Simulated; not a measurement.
**A barrier at the coupled-cluster level**

Start structure (CH6FGa, closed shell), relaxed at PBE0-D4/def2-TZVP:

Ga1  (-0.875, -0.560, -0.349)
C2  (0.936, -0.434, 0.451)
H3  (-1.018, -0.835, -1.890)
H4  (-2.128, -0.649, 0.596)
H5  (0.009, 1.980, -0.145)
F6  (-0.829, 1.816, -0.506)
H7  (0.944, 0.124, 1.391)
H8  (1.670, -0.001, -0.235)
H9  (1.291, -1.442, 0.686)
(Å)

The step: CH₅Ga ([CH3][GaH2]) + HF → GaH₂F ([F][GaH2]) + CH₄; bonds formed: Ga1–F6, C2–H5; bonds broken: Ga1–C2, H5–F6. Computed with an electronic-structure code (basis: def2-TZVPP and def2-QZVPP); correlated methods freeze the cores. Filled d shells of the heavier atoms are correlated. The def2 sets are not built for correlating such inner shells, so the correlated values are less sure here. Extrapolation: Hartree–Fock as exp(−7.88 √X), correlation as X^−2.97. Energies below are by CCSD(T) at an estimated basis limit (MP2 extrapolated from triple and quadruple zeta, plus CCSD(T) − MP2 in triple zeta).

What are the electronic barrier and the energy of the step, from the start structure to the end structure? (To be estimated.)

The calculation gives: Barrier 50.7 kJ/mol; step energy -99.7 kJ/mol (downhill); reverse barrier, their difference, 150.3 kJ/mol. Barrier and step energy count from the start structure, the reverse barrier from the end structure.

The saddle point: One imaginary mode of 937i cm⁻¹.
```
  pair  start (Å)  saddle (Å)  end (Å)
Ga1–F6       2.38        2.05     1.77
 C2–H5       2.65        1.46     1.09
Ga1–C2       1.98        2.14     2.96
 H5–F6       0.93        1.12     2.54
```

Zero-point energy (harmonic, PBE0-D4): ZPE is 157.9 kJ/mol at the start and 152.0 kJ/mol at the saddle, so the barrier goes from 50.7 to 44.7 kJ/mol.

The T1 diagnostic stays at or below 0.013.

Labels in which every atom is bracketed show which atoms are joined, not bond orders.

For scale, one of the runs: CCSD(T)/def2-TZVPP, 194 basis functions, launched by `dft run in.yaml --threads 4 --pin off --events-out ev --progress --plain --max-ram 9574MiB`. The run took 47 s on 4 CPU threads of an Intel Xeon (shared host), with 2.3 GiB of host memory at its peak.
